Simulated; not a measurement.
C₂H₃FSSi (`FC1[SiH2]C1=S`). Charge 0, multiplicity 1. The geometry is a stationary point of PBE0-D4/def2-TZVP.

```xyz
8

F    -0.818   -1.890    0.463
C    -0.696   -0.605    0.073
Si    0.677    0.462   -0.751
C    -0.133    0.423    0.924
S     0.237    0.563    2.480
H    -1.579   -0.265   -0.484
H     2.114    0.122   -0.756
H     0.198    1.190   -1.948
```

Task: What is the dipole moment at ωB97M-V/def2-TZVPP? (Estimate.)

Result: The calculation gave: 3.44 D, with components (0.33, 1.06, -3.26) D in this frame, pointing from negative to positive charge.

Task: And with PBE, r2SCAN, B3LYP? (An estimate is asked.)

Result: Computed: PBE 3.05 D, r2SCAN 3.29 D, B3LYP 3.35 D.

Task: Give the Mulliken charges with ωB97M-V, PBE, r2SCAN in def2-TZVPP. (Estimate.)

Result: the program gave:
```tsv
atom	ωB97M-V	PBE	r2SCAN
F1	-0.19	-0.16	-0.20
C2	0.05	0.11	0.14
Si3	0.23	0.20	0.32
C4	-0.10	-0.03	-0.11
S5	-0.13	-0.18	-0.17
H6	0.12	0.11	0.10
H7	0.01	-0.02	-0.04
H8	0.00	-0.03	-0.05
```

B3LYP here is the variant with VWN-RPA as its local correlation; programs differ in this.

Wall-clock times of runs on this molecule (8 atoms): PBE0-D4/def2-TZVPP single point, 13 s; B97M-V/def2-TZVPP single point, 25 s; PBE0-D4/def2-TZVP relaxation, 5.1 min; PBE0-D4/def2-TZVP vibrational analysis, 8.4 min. They ran on 2 threads of AMD EPYC. The hosts were shared, so the times are rough. The program was a development build.
